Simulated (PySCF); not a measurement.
**[Ce(ox)]+ relaxed at several levels**

Computed with PySCF 2.14.0, def2-SVP on the ligands, density fitting, scalar-relativistic core potentials, no spin-orbit coupling, vacuum. Each row is relaxed at its own level from the same template. Distances are means of the shortest metal–ligand contacts, charges and spins Mulliken's. lcecp potentials hold a fixed number of 4f electrons in the core, out of states, spins and gaps. Ligands: ox oxalate.

| level | basis on the metal | point group | M–ox (Å) | charge on M (e) | strongest infrared band, degenerate modes summed (cm⁻¹) | unstable modes (below −25 cm⁻¹) |
| --- | --- | --- | --- | --- | --- | --- |
| PBE0 | lcecp-1-SVP with ECP47 | C2v | 2.094 | 1.61 | 1975 | 0 |

Problem. What does the calculation give for TPSS, lcecp-1-SVP with ECP47?

Solution. point group: C2v, M–ox (Å): 2.115, charge on M (e): 1.52, unstable modes (below −25 cm⁻¹): not given.
```xyz
7

Ce    0.0000    0.0000   -0.9133
O     1.2761    0.0000    0.7728
O    -1.2761    0.0000    0.7728
C     0.7898    0.0000    2.0762
C    -0.7898    0.0000    2.0762
O     1.4574    0.0000    3.0607
O    -1.4574    0.0000    3.0607
```

One start shape was tried for each, so a minimum needn't be the lowest isomer.

Cost: 5 timed runs behind this (inputs of 7 atoms) needed 17 to 75 s of wall time each (median 34 s), on 2 threads of Arm Neoverse V2. The hosts were shared with other jobs, which can slow a run.
